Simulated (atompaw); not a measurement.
Plane-wave convergence, PAW (atompaw) potential for Fr

Fr (Z = 87), PAW, made with atompaw 4.2.0.5 (PBE, scalar-relativistic). Core [Xe] 4f14 5d10, reference 6s2 6p6 7s1 7p0. Waves: 6s (bound): rc 2.05 bohr; 7s (bound): rc 3.00 bohr; 6p (bound): rc 3.00 bohr; 7p (bound, empty): rc 3.00 bohr; 6d channel at 0.05 Ry: rc 3.00 bohr. Local part: troulliermartins scheme with l = 3 at 0 Ry, radius 2.75 bohr. Core correction: smooth core density matched at 2.10 bohr. Augmentation charge: sinc compensation charge, radius 2.20 bohr; PAW radius 3.00 bohr; waves and projectors: custom rrkj gramschmidtortho.

The pseudo-atom Hamiltonian at the reference potential is diagonalised in spherical Bessel functions j_l(qr) that vanish at 20 bohr, with q² up to the cutoff. All-electron valence levels (Ry): 6s -2.0915, 7s -0.1595, 6p -0.8973, 7p -0.0445.

Problem. How do the lowest levels (Ry) of each channel move with the cutoff, and are there ghosts?

Solution.

```
cutoff (Ry)     s #1     s #2     s #3     p #1     p #2     d #1    f #1    f #2  Σ f·Δε (mRy)
          8  -2.0923  -0.1609   0.0092  -0.8965  -0.0431  -0.0150  0.0777  0.1916           8.1
         10  -2.0924  -0.7075  -0.1589  -0.8972  -0.0434  -0.0152  0.0776  0.1914           3.4
         12  -2.1401  -2.0777  -0.1594  -0.8972  -0.0435  -0.0152  0.0776  0.1911          28.1
         15  -2.9542  -2.0910  -0.1594  -0.8972  -0.0436  -0.0152  0.0776  0.1908           1.1
         18  -3.5695  -2.0913  -0.1594  -0.8973  -0.0436  -0.0152  0.0776  0.1905           0.3
         21  -3.7271  -2.0913  -0.1594  -0.8973  -0.0436  -0.0152  0.0776  0.1903           0.2
         25  -3.7818  -2.0913  -0.1594  -0.8973  -0.0436  -0.0152  0.0776  0.1902           0.2
        400  -3.7970  -2.0914  -0.1595  -0.8973  -0.0436  -0.0152  0.0775  0.1901           0.0
```

Result: ghost state, extra bound levels that the all-electron valence spectrum of the same l lacks: s at -51.7 eV (a true bound ghost makes a file unfit for plane-wave use); 10 mRy is reached at 15 Ry and 1 mRy at 18 Ry.

Timing: the atompaw run behind this took 2 min of wall time on one thread (processor not recorded).
